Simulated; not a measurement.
Reactions of CH₈FNSi₂, SMILES `C[SiH](F)[SiH2]N`.

Calculated with an electronic-structure code (gas phase, PBE0-D4/def2-TZVP geometries, no zero-point term in ΔE). CCSD(T)/CBS adds triple-zeta CCSD(T) − MP2 to the extrapolated MP2 energy (def2 sets, frozen cores). This one scheme is used for every species. DFT in def2-TZVPP. def2 core potentials past Kr. For Ge, Se, Sn, Te outer-core shells are correlated without core-valence functions, which leaves a few kJ/mol of doubt a bond. Scalar relativity is left out up to krypton. Each species was taken in one conformer, which may not be the lowest.

| reaction | HF/CBS(def2) (kJ/mol) | ωB97M-V (kJ/mol) | CCSD(T)/CBS(def2) (kJ/mol) |
| --- | --- | --- | --- |
| `C[SiH](F)[SiH2]N` + `C[CH](Cl)[SnH3]` → `CC(Cl)[SiH2]N` + `C[SiH](F)[SnH3]` | -63 | -65 | -57 |
| `C[SiH](F)[SiH2]N` + H₂Se → `C[SiH](F)[SeH]` + `N[SiH3]` | -92 | -87 | -86 |
| `C[SiH](F)[SiH2]N` + `[OH][AlH2]` → `C[SiH](F)[O][AlH2]` + `N[SiH3]` | -189 | -158 | -156 |
| `C[SiH](F)[SiH2]N` + `[NH2][GeH]([F])[Cl]` → `C[NH][GeH]([F])[Cl]` + `N[SiH2][SiH2]F` | 79 | 91 | 89 |
| `C[SiH](F)[SiH2]N` + `[SH][GeH3]` → `N[SiH2][S][GeH3]` + `C[SiH2]F` | -95 | -93 | -93 |
| `C[SiH](F)[SiH2]N` + `O[SiH2][SiH3]` → `N[SiH2]O[SiH2][SiH3]` + `C[SiH2]F` | -173 | -154 | -150 |
| `C[SiH](F)[SiH2]N` + `O[SiH3]` → `N[SiH2]O[SiH3]` + `C[SiH2]F` | -176 | -147 | -145 |
| `C[SiH](F)[SiH2]N` + `CCO` → `CCO[SiH](C)F` + `N[SiH3]` | -156 | -137 | -133 |
| `C[SiH](F)[SiH2]N` + `BNC` → `BN(C)[SiH2]N` + `C[SiH2]F` | -75 | -69 | -67 |
| `C[SiH](F)[SiH2]N` + H₂Te → `N[SiH2][TeH]` + `C[SiH2]F` | -90 | -83 | -86 |

Largest T1 diagnostic: 0.013, for `C[SiH](F)[SnH3]`.

Wall times of runs on species here (3 to 15 atoms): PBE0-D4/def2-TZVPP single point (25 runs), 0.25 to 11 s each on 2 to 4 threads, plus one NVIDIA H100 GPU for 2 of the runs; PBE0-D4/def2-TZVP vibrational analysis (18 runs), 1.5 s to 6.4 min each on 2 to 4 threads, plus one NVIDIA H100 GPU for one of the runs. They ran on various AMD EPYC and Arm Neoverse processors (where recorded). Some hosts and some GPUs were shared, and the program was a development build.
